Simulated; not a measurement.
Basis-set extrapolation for C$_{2}$H$_{10}$N$_{2}$Si, SMILES `CC(N)[SiH2]N` (PBE0-D4/def2-TZVP geometry, frozen core, the Gaussian-basis code of the program). Multiplicity 1, RHF reference.

```csv
,def2-TZVPP,def2-QZVPP
HF,-479.501834,-479.520570
MP2 correlation,-0.913094,-0.975629
CCSD(T) correlation,-1.002895,not run
```

Energies in hartree. Use E(X) = E(∞) + A·exp(−7.88·√X) for Hartree–Fock and E(X) = E(∞) + B·X^(−2.97) for correlation, with X = 3 and 4, and add CCSD(T) minus MP2 of the smaller set to the MP2 limit.

**Question.** What is the CCSD(T) energy at the basis-set limit?

**Answer.** HF limit: -479.520570 + (-0.018736) × 0.13774 = -479.52315. MP2 limit: -0.975629 + (-0.062535) × 0.74074 = -1.02195. Higher-order term: -1.002895 − (-0.913094) = -0.08980. Total: -480.63490 hartree, 3.54 eV below CCSD(T)/def2-TZVPP.

Wall-clock times of runs on this molecule (15 atoms): PBE0-D4/def2-TZVPP single point, 3.2 s; CCSD(T)/def2-TZVPP single point, 12 min. They ran on 4 threads of Arm Neoverse V2. The hosts were shared with other jobs. The program was a development build.
